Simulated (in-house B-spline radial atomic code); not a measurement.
Whole-atom quantities along the 29-electron series, configuration [Ar] 3d10 4s1. Breit and QED terms are first order and not part of the total energy; the density at the nucleus is averaged over the nuclear charge. Computed with a radial B-spline atomic code at the basis-set limit: Dirac-Hartree-Fock, average of the configuration, finite nuclei.

```tsv
ion	Z	E/Z² (Eh)	Σ<r²> (bohr²)	n(0)/Z³ (bohr⁻³)	Lamb diamagnetic shielding (ppm)	repulsion over attraction	Breit energy (eV)	self-energy (eV)	vacuum polarisation (eV)	Dirac less non-relativistic energy (Eh)
Hf43+	72	-2.6731	1.0117	2.9807	7881.85	0.078342	398.6	342.05	-59.999	-754.4
Ta44+	73	?	?	?	?	?	?	?	?	?
W45+	74	-2.6958	0.9401	3.2206	8184.49	0.076086	437.27	379.76	-68.56	-853.02
Re46+	75	-2.7072	0.90695	3.3515	8338.56	0.074992	457.6	399.89	-73.245	-906.12
Os47+	76	-2.7185	0.87542	3.4804	8494.5	0.073919	478.61	420.9	-78.21	-961.85
Ir48+	77	-2.7298	0.84539	3.6288	8652.51	0.072867	500.33	442.84	-83.499	-1020.41
Pt49+	78	?	?	?	?	?	?	?	?	?
Au50+	79	-2.7524	0.78951	3.9367	8974.78	0.070822	545.93	489.64	-95.065	-1146.25
Hg51+	80	-2.7637	0.76348	4.1	9139.22	0.069828	569.86	514.6	-101.39	-1213.79
Tl52+	81	-2.7751	0.73862	4.2775	9306.05	0.06885	594.56	540.66	-108.11	-1284.62
Pb53+	82	-2.7865	0.71486	4.4601	9475.27	0.06789	620.06	567.86	-115.25	-1358.82
Bi54+	83	?	?	?	?	?	?	?	?	?
Po55+	84	-2.8094	0.67039	4.8517	9821.42	0.066019	673.52	625.9	-130.87	-1517.93
```

(1) Fill in the row of Ta44+.

(2) Fill in the row of Pt49+.

(3) Fill in the row of Bi54+.

(4) With what power of Z does the column «self-energy (eV)» change over this range?

Results:

(1) E/Z² (Eh): -2.6845; Σ<r²> (bohr²): 0.97499; n(0)/Z³ (bohr⁻³): 3.0987; Lamb diamagnetic shielding (ppm): 8032.29; repulsion over attraction: 0.077202; Breit energy (eV): 417.61; self-energy (eV): 360.5; vacuum polarisation (eV): -64.152; Dirac less non-relativistic energy (Eh): -802.48.

(2) E/Z² (Eh): -2.7411; Σ<r²> (bohr²): 0.81679; n(0)/Z³ (bohr⁻³): 3.7768; Lamb diamagnetic shielding (ppm): 8812.55; repulsion over attraction: 0.071835; Breit energy (eV): 522.76; self-energy (eV): 465.73; vacuum polarisation (eV): -89.105; Dirac less non-relativistic energy (Eh): -1081.82.

(3) E/Z² (Eh): -2.7979; Σ<r²> (bohr²): 0.69214; n(0)/Z³ (bohr⁻³): 4.6548; Lamb diamagnetic shielding (ppm): 9647.06; repulsion over attraction: 0.066947; Breit energy (eV): 646.37; self-energy (eV): 596.26; vacuum polarisation (eV): -122.83; Dirac less non-relativistic energy (Eh): -1436.56.

(4) A fit of the logarithm of its size against log Z from Z = 72 to 84 has slope 3.92. One-loop self-energy scales as Z⁴F(Zα), where F varies slowly.

Timing: 26 timed runs behind this needed 0.05 to 0.92 s of wall time each (median 0.24 s), on one thread (processor not recorded).
